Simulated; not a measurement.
Ga2+, 29 electrons, occupied as [Ar] 3d10 4s1. Method: Dirac Kohn-Sham, PBE, spin-unpolarised, spherical densities, finite nucleus; Fermi nuclear charge, rms radius 3.9973 fm; computed with a radial shooting solver on a logarithmic mesh with Libxc functionals.

Radial electron density D(r) = 4 pi r^2 rho(r):

```
   r/bohr * D(r) (the largest magnitude, 43.7, reaches the edge; | marks zero)
 0.001849 |*
 0.002102 |*
 0.002408 | *
 0.002737 | *
 0.003135 |  *
 0.003563 |   *
 0.004083 |    *
  0.00464 |     *
 0.005316 |      *
 0.006091 |        *
 0.006922 |          *
 0.007931 |             *
 0.009014 |               *
  0.01033 |                   *
  0.01174 |                      *
  0.01345 |                          *
  0.01528 |                              *
  0.01751 |                                  *
  0.02006 |                                      *
   0.0228 |                                          *
  0.02612 |                                             *
  0.02969 |                                              *
  0.03401 |                                               *
  0.03866 |                                              *
  0.04429 |                                             *
  0.05034 |                                          *
  0.05767 |                                        *
  0.06607 |                                      *
  0.07509 |                                      *
  0.08603 |                                       *
  0.09778 |                                          *
    0.112 |                                               *
   0.1273 |                                                   *
   0.1459 |                                                      *
   0.1658 |                                                      *
   0.1899 |                                                  *
   0.2176 |                                           *
   0.2473 |                                    *
   0.2834 |                             *
   0.3221 |                          *
    0.369 |                          *
   0.4194 |                             *
   0.4805 |                               *
   0.5461 |                                 *
   0.6256 |                               *
   0.7168 |                           *
   0.8146 |                     *
   0.9333 |               *
    1.061 |          *
    1.215 |      *
    1.381 |    *
    1.582 |  *
    1.799 | *
    2.061 |*
    2.361 |*
    2.683 *
    3.074 *
    3.494 *
    4.003 *
    4.549 *
    5.212 *
    5.924 *
```

D(r) has 3 maxima, at r = 0.0340, 0.153, 0.542 bohr, and minima at 0.0721, 0.341 bohr, inside which lie 2.09, 10.91 electrons.

Cost: the calculation behind this took 0.08 s of wall time on one thread (processor not recorded).
